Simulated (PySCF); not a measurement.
C₆ coefficients of unlike pairs at r2SCAN0

Calculated with PySCF 2.14 from the dipole response of each species, C₆(A,B) = (3/π) ∫ α_A(iu) α_B(iu) du, in atomic units, from isotropic polarisabilities. For ions this is the dispersion term alone; charge-induced terms of lower order in 1/R come first.

```json
{"species": "Ra", "configuration": "[Rn] 7s2 (1S)", "basis": "aug-cc-pVTZ-X2C (10s9p7d4f)", "relativity": "spin-free X2C", "α (bohr³)": "258.3", "C₆ (like pair)": "5423"}
{"species": "F³⁺", "configuration": "[He] 2s2 2p2 (3P)", "basis": "aug-cc-pVTZ (5s4p3d2f)", "relativity": "none", "α (bohr³)": "0.9648", "C₆ (like pair)": "0.8843"}
{"species": "Si⁺", "configuration": "[Ne] 3s2 3p1 (2P)", "basis": "aug-cc-pV(T+d)Z with one added diffuse shell each of s, p, d, f type (7s6p5d3f)", "relativity": "none", "α (bohr³)": "19.13", "C₆ (like pair)": "104.0"}
{"species": "Te", "configuration": "[Kr] 4d10 5s2 5p4 (3P)", "basis": "aug-cc-pVTZ-PP with one added diffuse shell each of d, f type with ECP28MDF (6s5p5d3f)", "relativity": "core potential", "α (bohr³)": "38.78", "C₆ (like pair)": "428.4"}
```

Q: Estimate C₆ for Te with Si⁺.

A: The integral gives 210.9. The combination rule 2 C_A C_B / (C_A α_B/α_A + C_B α_A/α_B) gives 211.1 and the geometric mean 211.1.

No spin-orbit coupling is included.

The other pairs:

```csv
pair,C₆
"F³⁺, Ra",41.83
"Si⁺, Ra",650.7
"Te, F³⁺",16.56
"Te, Ra",1315
"Si⁺, F³⁺",7.996
```
